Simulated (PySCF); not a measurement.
A survey of $^{33}$S NMR shifts

Level of theory: geometry: GFN2-xTB, GIAO PBE0/pcSseg-1 shieldings, in PySCF (isolated molecule, one computed conformer, non-relativistic, one averaged value for each set of equivalent atoms).

Shieldings were converted by a linear fit to measured shifts: $^{33}$S (scatter 33.3 ppm rms vs sulfate, solution or neat liquid). A few per cent of atoms miss by over 2 rms, more outside the fitted compound classes.

**Question.** Give the $^{33}$S shifts of `C=C[C@@H]1[SiH2]SCS[C@@H]1F`, `FC(F)[C@@H](F)[SiH2]S`, `CCc1pcsc1OC`.

**Answer.** 
```tsv
compound	environment	δ (ppm)
[CH2:1]=[CH:2][C@@H:3]1[SiH2:4][S:5][CH2:6][S:7][C@@H:8]1[F:9]	S7: sulfide sulfur	-213
[CH2:1]=[CH:2][C@@H:3]1[SiH2:4][S:5][CH2:6][S:7][C@@H:8]1[F:9]	S5: sulfur bonded to C, Si, in a 6-membered ring	-407
FC(F)[C@@H](F)[SiH2]S	sulfur bonded to Si, H	-582
CCc1pcsc1OC	aromatic ring sulfur	-56
```

**Question.** Match the shifts 443, 217, 1, -240, -325, -574 ppm to `CCc1occ(SC)p1`, `C/N=C\C1SCCCS1`, `FC(F)(F)c1cc(=S)cco1`, `FC(F)(F)C[SiH2]S`, `F[S@TB18](F)(F)F`, `O=S1(=O)C=C(N([SiH3])[SiH3])CC1`.

**Answer.** 443: FC(F)(F)c1cc(=S)cco1 (sulfur bonded to C); 217: F[S@TB18](F)(F)F (sulfur bonded to 4 F); 1: O=S1(=O)C=C(N([SiH3])[SiH3])CC1 (sulfone sulfur); -240: C/N=C\C1SCCCS1 (sulfide sulfur); -325: CCc1occ(SC)p1 (sulfide sulfur); -574: FC(F)(F)C[SiH2]S (sulfur bonded to Si, H).

Run times: 9 timed runs behind this (PBE0/pcSseg-1 NMR shielding; inputs of 5 to 21 atoms) took 3.4 s to 2.5 min of wall time each (median 56 s), on one thread of various AMD EPYC and Intel Xeon processors (where recorded). Some hosts were shared, so the times are rough.
